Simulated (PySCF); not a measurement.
Zero-point energy (kcal/mol) of eight silicon and germanium compounds: PBE-D3(BJ) beside PBE0-D3(BJ), computed with PySCF for isolated molecules in the bases named; differences from unrounded values. The eight are the first of their class met in an unordered collection, after screening for sound electronic states; none was chosen by its value. Each level has its own optimised geometry.

| molecule | basis | PBE0-D3(BJ) |
|---|---|---|
| CH11NSi3, SMILES [SiH3][SiH2]N[SiH2]C | def2-SVP | 70.31 |
| [(E)-2-silylethenyl]silane (C₂H₈Si₂), SMILES [SiH3]/C=C/[SiH3] | def2-SVP | 51.50 |
| C3H12N2Si, SMILES CC([SiH](N)N)C | def2-SVP | 97.22 |
| Se(SH)(OSiH3) (H₄OSSeSi), SMILES [SiH3]O[Se]S | def2-SVP | 24.73 |
| CH7ClOSi3, SMILES Cl[Si@@H]1OC[SiH2][SiH2]1 | def2-SVP | 48.90 |
| FH₇OSi₃, SMILES O[SiH2][Si@H](F)[SiH3] | def2-SVP | 42.75 |
| F2H5NSi2, SMILES [SiH]([SiH2]N)(F)F | def2-SVP | 36.55 |
| CH10OSi4, SMILES [SiH3][Si@@H]1[SiH2]CO[SiH2]1 | def2-SVP | 63.51 |

Task: Estimate the PBE-D3(BJ) values and say how PBE-D3(BJ) differs from PBE0-D3(BJ) over the set. (An estimate is asked for; the answer gives what the named calculation found.)

Result: 
```
molecule                                                        PBE-D3(BJ)  difference
--------------------------------------------------------------  ----------  ----------
CH11NSi3, SMILES [SiH3][SiH2]N[SiH2]C                                68.09       -2.22
[(E)-2-silylethenyl]silane (C₂H₈Si₂), SMILES [SiH3]/C=C/[SiH3]       49.79       -1.71
C3H12N2Si, SMILES CC([SiH](N)N)C                                     94.20       -3.02
Se(SH)(OSiH3) (H₄OSSeSi), SMILES [SiH3]O[Se]S                        23.73       -1.00
CH7ClOSi3, SMILES Cl[Si@@H]1OC[SiH2][SiH2]1                          47.14       -1.76
FH₇OSi₃, SMILES O[SiH2][Si@H](F)[SiH3]                               41.23       -1.52
F2H5NSi2, SMILES [SiH]([SiH2]N)(F)F                                  35.35       -1.20
CH10OSi4, SMILES [SiH3][Si@@H]1[SiH2]CO[SiH2]1                       61.28       -2.23
```
PBE-D3(BJ) lies below PBE0-D3(BJ) in 8 and above it in 0 of the eight; the mean signed difference is -1.83 and the largest -3.02 kcal/mol.
